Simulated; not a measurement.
Correlation energies from several functionals, in hartree. Species: Rn3+ [Hg] 6p3; Bh [Rn] 5f14 6d5 7s2; Ca [Ar] 4s2; Co4+ [Ar] 3d5; Ca2+ [Ar]. Calculated with a radial shooting solver on a logarithmic mesh with Libxc functionals: non-relativistic Kohn-Sham, exchange-only PBE, spin-polarised, spherical densities, point nucleus. Every spin shell is full or empty, so the densities are truly spherical. Functionals are evaluated on that one density, not self-consistently.

functional     Rn3+       Bh        Ca      Co4+      Ca2+
PW92        -8.8234  -11.538   -1.5748   -2.0640   -1.5120
VWN5        -8.8593  -11.583   -1.5818   -2.0744   -1.5190
PBE         -5.1940  -6.9742  -0.77170   -1.0422  -0.73919
PBEsol      -5.8106  -7.7577  -0.89818   -1.1994  -0.85738
LYP         -4.5506  -5.9036  -0.83156   -1.0679  -0.78856
PW91        -5.5758  -7.4555  -0.84467   -1.1420  -0.81065
AM05        -8.3286  -10.942   -1.4308   -1.8969   -1.3763
OP (B88)    -4.4626  -5.8145  -0.79519   -1.0369  -0.76738
TPSS        -5.1896  -6.9674  -0.77731   -1.0467  -0.74365
revTPSS     -5.2306  -7.0176  -0.79732   -1.0630  -0.75946
r2SCAN      -5.2403  -7.0489  -0.77936   -1.0404  -0.73126
B95         -6.4822  -8.7225  -0.90999   -1.2561  -0.87833
Tao-Mo      -5.0810  -6.8496  -0.71509  -0.98531  -0.68506

Timing: 5 timed runs behind this took 0.19 to 0.53 s of wall time each (median 0.22 s), on one thread (processor not recorded).
